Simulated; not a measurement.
Reactions of ClFH₂OSTi (`[OH][Ti]([F])([SH])[Cl]`).

Calculated with an electronic-structure code (gas phase, PBE0-D4/def2-TZVP geometries, no zero-point term in ΔE). CCSD(T)/CBS is the MP2 limit (def2-TZVPP, def2-QZVPP) plus CCSD(T) − MP2 in def2-TZVPP, frozen cores. This one scheme is used for every species. DFT in def2-TZVPP. For Se, Ti outer-core shells are correlated without core-valence functions, which leaves a few kJ/mol of doubt a bond. Scalar relativity is left out up to krypton. Each species was taken in one conformer, which may not be the lowest.

```tsv
reaction	r2SCAN-D4 (kJ/mol)
`[OH][Ti]([F])([SH])[Cl]` + H–F → `[F][Ti]([F])([SH])[Cl]` + H₂O	-42
`[OH][Ti]([F])([SH])[Cl]` + H–F → `[OH][Ti]([F])([F])[SH]` + HCl	-20
`[OH][Ti]([F])([SH])[Cl]` + CH₃OH → `C[O][Ti]([F])([SH])[Cl]` + H₂O	-23
`[OH][Ti]([F])([SH])[Cl]` + HCl → `[OH][Ti]([SH])([Cl])[Cl]` + H–F	20
`[OH][Ti]([F])([SH])[Cl]` + NH₃ → `[NH2][Ti]([OH])([F])[Cl]` + H₂S	26
`[OH][Ti]([F])([SH])[Cl]` + H₂Se → `[OH][Ti]([F])([Cl])[SeH]` + H₂S	-7
`[OH][Ti]([F])([SH])[Cl]` + H₂O → `[OH][Ti]([OH])([F])[Cl]` + H₂S	-31
`[OH][Ti]([F])([SH])[Cl]` + `C[SeH]` → `C[Se][Ti]([OH])([F])[Cl]` + H₂S	-11
`[OH][Ti]([F])([SH])[Cl]` + HCl → `[OH][Ti]([F])([Cl])[Cl]` + H₂S	-55
`[OH][Ti]([F])([SH])[Cl]` + HCl → `[F][Ti]([SH])([Cl])[Cl]` + H₂O	-18
```

(1) Give the CCSD(T)/CBS values in the same order. (Best estimate.)

Largest T1 diagnostic: 0.026, for `[OH][Ti]([SH])([Cl])[Cl]`, so its coupled-cluster energy is less sure.

Results:

(1) The calculation gave: -29, -8, -28, 6, 20, -10, -27, -16, -51, -20 kJ/mol.

Wall-clock times of runs on species here (2 to 10 atoms): PBE0-D4/def2-TZVPP single point (19 runs), 0.15 to 7.5 s each on 2 to 4 threads, plus one NVIDIA H100 GPU for 2 of the runs; PBE0-D4/def2-TZVP vibrational analysis (14 runs), 0.8 s to 2.1 min each on 2 to 4 threads. They ran on various AMD EPYC, Arm Neoverse and Intel Xeon processors (where recorded). Some hosts and some GPUs were shared, and the program was a development build.
